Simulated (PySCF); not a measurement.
Compound: Cu(CO)(CF3), C₂CuF₃O (singlet state).
Structure used (PBE0-D3(BJ)/def2-SVP), in Å, numbered top down from 1:
```
atom  x, y, z in Å
Cu1   -0.006   -0.012    0.661
C2    -0.034   -0.006    2.503
O3    -0.053    0.002    3.630
C4     0.033   -0.021   -1.309
F5    -0.562    1.059   -1.874
F6    -0.580   -1.093   -1.869
F7     1.294   -0.032   -1.811
```

Computed with PBE0-D3(BJ)/def2-SVP geometry optimisation, gas phase (PySCF).

Masses are those of the commonest isotopes; rigid-rotor values at the optimised geometry. 

**Question.** What are A, B and C (GHz)?

**Answer.** Ia = 88.11, Ib = 573.23, Ic = 573.33 u·Å²; 505379 MHz·u·Å²/I gives 5736, 881.6 and 881.5 MHz, that is A = 5.7360, B = 0.8816, C = 0.8815 GHz.

**Question.** Classify the top.

**Answer.** A prolate symmetric top, as the point group C3v requires two equal moments; Ray's κ = -1.000.

**Question.** Where do the R-branch lines fall?

**Answer.** The dipole of 6.11 D lies along the symmetry axis, so ΔK = 0 and J+1 ← J falls at 2B(J+1) for every K: 1.76 GHz, 3.53 GHz, 5.29 GHz, 7.05 GHz, 8.82 GHz for J = 0 to 4.

No frequency check. Zero-point vibration and centrifugal distortion are left out.

The PBE0-D3(BJ)/def2-SVP geometry optimisation behind this (7 atoms in its input) needed 94 s on one thread of Arm Neoverse N1, with a peak memory of 0.43 GiB. The host was shared, so the time is rough.
